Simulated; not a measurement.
A barrier at the coupled-cluster level

Start structure (CH6F2Si2, singlet), relaxed at PBE0-D4/def2-TZVP:

```tsv
atom	x (Å)	y (Å)	z (Å)
Si1	-0.5740	-0.6185	-0.2644
Si2	1.1845	0.6206	-1.1947
H3	2.5378	0.3509	-0.6473
F4	0.9055	2.1779	-0.9766
F5	1.2643	0.3813	-2.7693
H6	-0.2545	-2.0623	-0.4444
H7	-1.8137	-0.3149	-1.0303
C8	-0.7795	-0.1985	1.5509
H9	-0.9987	0.8636	1.6777
H10	0.1290	-0.4286	2.1117
H11	-1.6006	-0.7717	1.9867
```

The step: CH₆F₂Si₂ ([CH3][SiH2][SiH]([F])[F]) → CH₆Si ([CH3][SiH3]) + SiF₂; bonds formed: Si1–H3; bonds broken: Si1–Si2, Si2–H3. Computed with an electronic-structure code (basis: def2-TZVPP and def2-QZVPP); correlated methods freeze the cores. Extrapolation: Hartree–Fock as exp(−7.88 √X), correlation as X^−2.97. Energies below are by CCSD(T) at an estimated basis limit (MP2 extrapolated from triple and quadruple zeta, plus CCSD(T) − MP2 in triple zeta).

(1) What are the electronic barrier and the energy of the step, from the start structure to the end structure? (To be estimated.)

T1 diagnostic: at most 0.014. The restricted Hartree–Fock reference is unstable towards an unrestricted one at one or more of these structures.

## Answers

(1) Computed: Barrier 56.49 kcal/mol; step energy 29.30 kcal/mol (uphill); reverse barrier, their difference, 27.19 kcal/mol. Barrier and step energy count from the start structure, the reverse barrier from the end structure.

The saddle point: One imaginary mode of 504i cm⁻¹.
| pair | start (Å) | saddle (Å) | end (Å) |
| --- | --- | --- | --- |
| Si1–H3 | 3.28 | 1.76 | 1.51 |
| Si1–Si2 | 2.34 | 2.36 | 3.51 |
| Si2–H3 | 1.48 | 1.72 | 2.27 |

Zero-point energy (harmonic, PBE0-D4): ZPE is 43.15 kcal/mol at the start and 41.98 kcal/mol at the saddle, so the barrier goes from 56.49 to 55.32 kcal/mol.

Losses and insertions of silylenes and their heavier kin drive the gas-phase chemistry of silicon and germanium vapour deposition.

Labels in which every atom is bracketed show which atoms are joined, not bond orders.

For scale, one of the runs: CCSD(T)/def2-TZVPP, 261 basis functions, launched by `dft run in.yaml --threads 8 --pin off --events-out ev --progress --plain --max-ram 19148MiB`. Time: 84 s of wall clock on 8 CPU threads of an Intel Xeon Platinum 8488C; the host was shared. Peak host memory: 6.2 GiB.
